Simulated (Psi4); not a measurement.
Someone meant to run HF/STO-3G run with Psi4 on cyclotrisilazane (H$_{9}$N$_{3}$Si$_{3}$), singlet, geometry from GFN2-xTB.

Psi4 was given this input:
```
memory 2 GB

molecule mol {
0 1
Si    1.680548   -0.424967   -0.525960
N     0.502902   -1.528326    0.083771
Si   -1.175621   -1.310262    0.417014
N    -1.460436    0.384865    0.562605
Si   -0.548396    1.723693   -0.030265
N     1.060958    1.171053   -0.314183
H     1.940001   -0.689110   -1.953842
H     2.911939   -0.563009    0.264480
H     0.816665   -2.482004    0.137400
H    -1.992763   -1.882461   -0.669625
H    -1.490307   -1.949024    1.702318
H    -2.367973    0.625472    0.922028
H    -0.516099    2.763327    1.007603
H    -1.139888    2.242990   -1.277816
H     1.723030    1.902186   -0.508936
}

set {
  basis sto-3g
  reference rhf
  maxiter 4
}

energy('scf')
print_variables()
```

Output, abridged:

```
     A         51      51
   -------------------------
    Total      51      51
   -------------------------

  ==> Iterations <==

                           Total Energy        Delta E     RMS |[F,P]|

   @DF-RHF iter SAD: -1018.67906049202452   -1.01868e+03   0.00000e+00
   @DF-RHF iter   1: -1023.34117010691023   -4.66211e+00   6.53931e-03 DIIS/ADIIS
   @DF-RHF iter   2: -1023.41454370569022   -7.33736e-02   1.88453e-03 DIIS/ADIIS
   @DF-RHF iter   3: -1023.42062273669728   -6.07903e-03   3.62216e-04 DIIS/ADIIS
   @DF-RHF iter   4: -1023.42099405578381   -3.71319e-04   3.62036e-05 DIIS

PsiException: Could not converge SCF iterations in 4 iterations.

  Failed to converge.

Traceback (most recent call last):
  File "psi4", line 375, in <module>
  File "<string>", line 37, in <module>
  File "site-packages/psi4/driver/driver.py", line 533, in energy
  File "site-packages/psi4/driver/procrouting/proc.py", line 2760, in run_scf
  File "site-packages/psi4/driver/procrouting/proc.py", line 2047, in scf_helper
  File "site-packages/psi4/driver/procrouting/scf_proc/scf_iterator.py", line 93, in scf_compute_energy
  File "site-packages/psi4/driver/procrouting/scf_proc/scf_iterator.py", line 86, in scf_compute_energy
  File "site-packages/psi4/driver/procrouting/scf_proc/scf_iterator.py", line 609, in scf_iterate

psi4.driver.p4util.exceptions.SCFConvergenceError: Could not converge SCF iterations in 4 iterations.

Printing out the relevant lines from the Psithon --> Python processed input file:
    ""","mol")
    core.IO.set_default_namespace("mol")
    core.set_global_option("BASIS", "sto-3g")
    core.set_global_option("REFERENCE", "rhf")
    core.set_global_option("MAXITER", 4)
--> energy('scf')
    print_variables()

!-----------------------------------------------------!
!                                                     !
!  Could not converge SCF iterations in 4 iterations. !
!                                                     !
!-----------------------------------------------------!
```

Q: What went wrong, and how is it mended?

A: maxiter is too small. The run doesn't converge: `Could not converge SCF iterations in 4 iterations.`. Mend: leave the default.
```diff
   reference rhf
-  maxiter 4
 }
```
The mended run converges to -1023.42100 Eh.
